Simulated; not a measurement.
Kinetic energies: the exact non-interacting value of the Kohn-Sham orbitals and orbital-free approximations, in hartree. Species: Cr22+ [He]; Ra2+ [Rn]; C3+ [He] 2s1. Method: non-relativistic Kohn-Sham, exchange-only B88, spin-polarised, spherical densities, point nucleus; computed with a radial shooting solver on a logarithmic mesh with Libxc functionals. Every spin shell is full or empty, so the densities are truly spherical. Functionals are evaluated on that one density, not self-consistently.

| functional | Cr22+ | Ra2+ | C3+ |
|---|---|---|---|
| exact | 560.990 | 23093.9 | 34.7122 |
| Thomas-Fermi | 513.97 | 22064 | 31.259 |
| von Weizsacker | 560.99 | 7916.4 | 32.809 |
| TF + vW/9 | 576.30 | 22943 | 34.904 |
| TF + vW/5 | 626.17 | 23647 | 37.821 |
| LC94 | 573.47 | 23103 | 34.837 |
| APBEK | 572.60 | 23108 | 34.821 |
| Perdew 92 | 576.43 | 22945 | 34.911 |
| Thakkar | 574.58 | 22911 | 34.911 |
| LKT | 912.00 | 26641 | 54.106 |
| PG1 | 870.90 | 25857 | 51.563 |
| Ernzerhof | 598.34 | 22989 | 35.873 |

Time and hardware: 3 timed runs behind this needed 0.08 to 0.42 s of wall time each, on one thread (processor not recorded).
